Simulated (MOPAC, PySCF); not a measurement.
[Ag(CO)(CH3)], neutral singlet in the gas phase. 

Cartesian coordinates (Å):
```xyz
7

Ag     0.0540    -0.0259    -0.0281
O      1.6362     0.6495    -2.6640
C      1.0657     0.4058    -1.7139
C     -0.9850    -0.4691     1.7041
H     -1.2813    -1.5311     1.7271
H     -1.9013     0.1395     1.7827
H     -0.3691    -0.2703     2.5970
```
Charge 0, spin multiplicity 1.

All levels are single points at this geometry (r2SCAN-D4/def2-SVP); Pople sets use spherical d functions. Orbital energies aren't observables, and empty levels follow the basis.

| level | HOMO (eV) | LUMO (eV) | gap (eV) | dipole (D) | vertical IE, Delta-SCF (eV) |
|---|---|---|---|---|---|
| B3LYP-D3(BJ)/def2-TZVP in PySCF | -6.24 | -2.45 | 3.79 | 3.07 | – |
| PBE-D3(BJ)/def2-TZVP in PySCF | -5.47 | -3.15 | 2.32 | 2.71 | – |
| TPSSh-D3(BJ)/def2-TZVP in PySCF | -5.79 | -2.62 | 3.17 | 2.99 | – |
| B3LYP/6-311+G** (LANL2DZ on Ag) in PySCF | -6.13 | -2.61 | 3.52 | 3.48 | – |
| BP86/6-31G* (LANL2DZ on Ag) in PySCF | -5.33 | -3.19 | 2.14 | 2.99 | – |
| M06-2X/6-31G* (LANL2DZ on Ag) in PySCF | -6.90 | -1.16 | 5.75 | 3.89 | – |
| PBE/6-31G* (LANL2DZ on Ag) in PySCF | -5.19 | -3.09 | 2.11 | 3.01 | 8.40 |
| SVWN5/6-31G* (LANL2DZ on Ag) in PySCF | -5.50 | -3.34 | 2.16 | 2.83 | 8.79 |
| PM7 in MOPAC | -8.78 | 0.42 | 9.20 | 3.65 | – |
